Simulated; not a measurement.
All-electron atom: the dubnium ion Db+ in [Rn] 5f14 6d2 7s2 (the NIST ground configuration).

Method: non-relativistic Kohn-Sham, exchange-only PBE, spin-polarised, spherical densities, point nucleus; open shells are filled with parallel spins first (spin-orbit coupling, left out, can overturn this in heavy ions); relativity is left out, which matters for an element this heavy; computed with a radial shooting solver on a logarithmic mesh with Libxc functionals.

Energy parts (eV):
part                   energy
total              -955757.72
kinetic             955757.72
electron-nucleus  -2267072.24
Hartree             370095.40
exchange            -14538.60

Orbitals (lengths in bohr, moments of r in powers of bohr; r(90%) holds 90 % of the orbital's charge):
orbital  occ.  eigenvalue (eV)  r(90%)
1s up       1        -132197.0  0.0256
1s down     1        -132197.0  0.0256
2s up       1        -23555.72  0.0917
2s down     1        -23555.66  0.0917
2p up       3        -22892.44  0.0812
2p down     3        -22892.40  0.0812
3s up       1        -6202.612   0.215
3s down     1        -6202.598   0.215
3p up       3        -5868.309   0.207
3p down     3        -5868.296   0.207
3d up       5        -5243.452   0.185
3d down     5        -5243.425   0.185
4s up       1        -1680.008   0.437
4s down     1        -1679.980   0.437
4p up       3        -1518.355   0.438
4p down     3        -1518.325   0.438
4d up       5        -1214.985   0.436
4d down     5        -1214.946   0.436
4f up       7        -788.8708   0.421
4f down     7        -788.8355   0.421
5s up       1        -384.6610   0.862
5s down     1        -384.5935   0.862
5p up       3        -316.6805   0.895
5p down     3        -316.6145   0.895
5d up       5        -194.6509   0.982
5d down     5        -194.5762   0.982
5f up       7         -45.1840    1.31
5f down     7         -44.9638    1.30
6s up       1         -61.1394    1.94
6s down     1         -60.1356    1.93
6p up       3         -41.4725    2.18
6p down     3         -40.2638    2.17
6d up       2         -13.2628    3.24
6d down     0         -11.8260    3.33
7s up       1         -10.1721    5.06
7s down     1          -9.4120    5.27

The highest occupied level is 7s down at -9.412 eV. The configuration is held as typed, so some empty levels lie below it. The density falls to 0.001 e/bohr^3 at r = 4.91 bohr. Virial ratio -V/T = 2.00000. The electron density at the nucleus is 8.393e+05 e/bohr^3. For comparison, the ionisation energy in NIST's Atomic Spectra Database is 14 eV (theoretical). In exact Kohn-Sham theory the highest level is minus the ionisation energy, but local and semilocal functionals leave it too shallow, through self-interaction and a potential that decays too fast; potentials with the right tail come closer. The spin density at the nucleus is -0.295 e/bohr^3 (1s -0.005, 2s -0.043, 3s -0.057, 4s 0.003, 5s 0.154, 6s -2.561, 7s 2.212). Summed over all electrons, <r^2> = 82.85 bohr^2, which gives a Langevin (diamagnetic) susceptibility term of -65.6 x 10^-6 cm^3/mol.

Run time: the calculation behind this took 0.31 s of wall time on one thread (processor not recorded).
